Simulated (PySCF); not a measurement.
**MgAt and its ions**

UHF-MP2; Mg aug-cc-pVDZ, At aug-cc-pVDZ-PP with ECP60; scalar-relativistic core potentials (PySCF 2.14). Neutral (UHF): doublet (σ ↑), Re = 2.695 Å, ωe = 290 cm⁻¹, De = 2.10 eV.

MgAt⁺ (RHF): singlet (closed shell), Re = 2.568 Å, ωe = 354 cm⁻¹. The energies at the minima are -461.16257 hartree for MgAt and -460.89621 for MgAt⁺.

**Question.** Work out the adiabatic ionisation energy, without and with harmonic zero-point energies (1 hartree = 27.2114 eV, 1 eV = 8065.5 cm⁻¹), and the change of the bond length.

**Answer.** At MP2: 0.26636 hartree = 7.248 eV between the minima; the zero-point term (354.0 − 290.0)/2 cm⁻¹ = +0.004 eV makes it 7.252 eV. Re changes by -12.7 pm against the neutral. The electron leaves a σ orbital, and the shorter bond of the ion fits an antibonding orbital, or a change in how ionic the bond is.

MgAt⁻ (RHF): singlet (closed shell), Re = 3.030 Å, ωe = 149 cm⁻¹. The energies at the minima are -461.16257 hartree for MgAt and -461.21942 for MgAt⁻.

**Question.** Work out the adiabatic electron affinity, without and with harmonic zero-point energies (1 hartree = 27.2114 eV, 1 eV = 8065.5 cm⁻¹), and the change of the bond length.

**Answer.** At MP2: 0.05685 hartree = 1.547 eV between the minima; the zero-point term (290.0 − 149.0)/2 cm⁻¹ = +0.009 eV makes it 1.556 eV. Re changes by +33.5 pm against the neutral. The electron enters a σ orbital, and the ion is left as a loose complex of an ion and an atom.

Correlated steps freeze 5 core orbitals. Correlated levels converge slowly with the basis: in double zeta they bind strong bonds too weakly, by up to about 1 eV, and carry superposition errors of some tenths. These are scalar-relativistic numbers at best; spin–orbit coupling would shift them, the dissociation energy most. States were picked by a PBE0 search and need not be the measured ground states.

Neutral and ion stand on different kinds of reference determinant, which adds to the error of the difference.
